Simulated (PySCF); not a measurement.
An excited-state job on `FC(F)(F)C1PC=1CC`.

Method: TDDFT CAM-B3LYP/def2-SVPD, vertical, gas phase, core orbitals frozen in the response (PySCF 2.14.0, density-fitted response routines). Geometry: GFN2-xTB. The input is one job of a driver script: a line of settings, then coordinates in Å.

Input:
```
{"job": {"kind": "uv", "xc": "CAM-B3LYP", "basis": "def2-SVPD", "nstates": 8, "ntriplets": 3}, "charge": 0, "multiplicity": 1}
C     -1.691604     0.545397     0.848419
C     -1.486459    -0.582480    -0.158438
C     -0.101371    -0.667914    -0.629013
C      1.111376    -0.169538    -0.576258
C      1.975762     0.869384    -0.003262
F      1.324557     1.667619     0.863398
F      2.497273     1.676021    -0.942979
F      3.017692     0.351303     0.671482
P      1.047819    -1.571073    -1.773019
H     -1.057940     0.401219     1.719667
H     -2.729208     0.567006     1.171597
H     -1.444397     1.505768     0.403735
H     -1.759777    -1.545473     0.284318
H     -2.132380    -0.441000    -1.030647
H      1.424242    -2.598249    -0.870911
```

Output:
```
coarse grid: 14032 points
cycle   1  E = -834.0747124057  dE =  1.557e+00  |g| = 9.145e-01  |ddm| = 6.541e+00
cycle   2  E = -834.0190170183  dE =  5.570e-02  |g| = 1.161e+00  |ddm| = 2.311e+00
cycle   3  E = -834.2335642231  dE = -2.145e-01  |g| = 9.275e-02  |ddm| = 1.273e+00
cycle   4  E = -834.2348777179  dE = -1.313e-03  |g| = 5.249e-02  |ddm| = 2.607e-01
cycle   5  E = -834.2355020829  dE = -6.244e-04  |g| = 1.617e-02  |ddm| = 1.413e-01
cycle   6  E = -834.2355600324  dE = -5.795e-05  |g| = 2.702e-03  |ddm| = 3.759e-02
cycle   7  E = -834.2355622146  dE = -2.182e-06  |g| = 1.183e-03  |ddm| = 1.433e-02
final grid: 135016 points
cycle   8  E = -834.3491311511  dE = -3.699e-05  |g| = 5.615e-03  |ddm| = 9.060e-02
cycle   9  E = -834.3491293240  dE =  1.827e-06  |g| = 6.592e-03  |ddm| = 1.759e-02
cycle  10  E = -834.3491376294  dE = -8.305e-06  |g| = 4.265e-04  |ddm| = 8.114e-03
cycle  11  E = -834.3491376663  dE = -3.692e-08  |g| = 2.116e-04  |ddm| = 1.083e-03
cycle  12  E = -834.3491376762  dE = -9.962e-09  |g| = 6.197e-05  |ddm| = 5.024e-04
cycle  13  E = -834.3491376771  dE = -8.242e-10  |g| = 1.896e-05  |ddm| = 1.499e-04
converged SCF energy = -834.3491376771

Static polarisability (au): isotropic 85.513, principal 67.881 89.787 98.870

Singlet excitations
state   eV       nm        f      main configurations
  1   5.2920    234.3   0.01752   H->L 0.85, H->L+1 0.09
  2   5.4853    226.0   0.02052   H->L+1 0.77, H->L 0.09, H->L+2 0.09
  3   5.8385    212.4   0.00362   H-1->L 0.93
  4   6.4423    192.5   0.03229   H->L+2 0.68, H->L+4 0.11
  5   6.8162    181.9   0.02566   H-2->L 0.80
  6   7.0245    176.5   0.02516   H->L+3 0.37, H->L+4 0.32, H-1->L+1 0.09
  7   7.4029    167.5   0.03105   H-1->L+2 0.67, H-1->L+4 0.17
  8   7.4371    166.7   0.20782   H-1->L+1 0.71

Triplet excitations (Tamm-Dancoff, eV): 3.9305 4.6793 5.3814
```

The SCF starts on a coarse grid where the log names one; the energy can jump when the final grid takes over, and dE then counts from the start density on the new grid. H and L stand for HOMO and LUMO; the number after each pair is its weight.

Q: Give the mean polarisability as a volume in Å³, and the ratio of the largest to the smallest principal value.

A: 85.513 au × 0.148185 = 12.67 Å³; 98.870/67.881 = 1.46.

In short: HOMO -8.56 eV, LUMO 0.20 eV; lowest singlet 5.29 eV; lowest triplet 3.93 eV (Tamm–Dancoff); mean polarisability 85.5 au.

Q: How long does this job take on an x86-64 server with one thread (shared host)?

A: About 51 s.

One conformer stands for the species.
Labels such as C1 count atoms from 1, the log's own numbers from 0.

The TDDFT CAM-B3LYP/def2-SVPD run behind this (15 atoms in its input) took 51 s on one thread (processor not recorded).
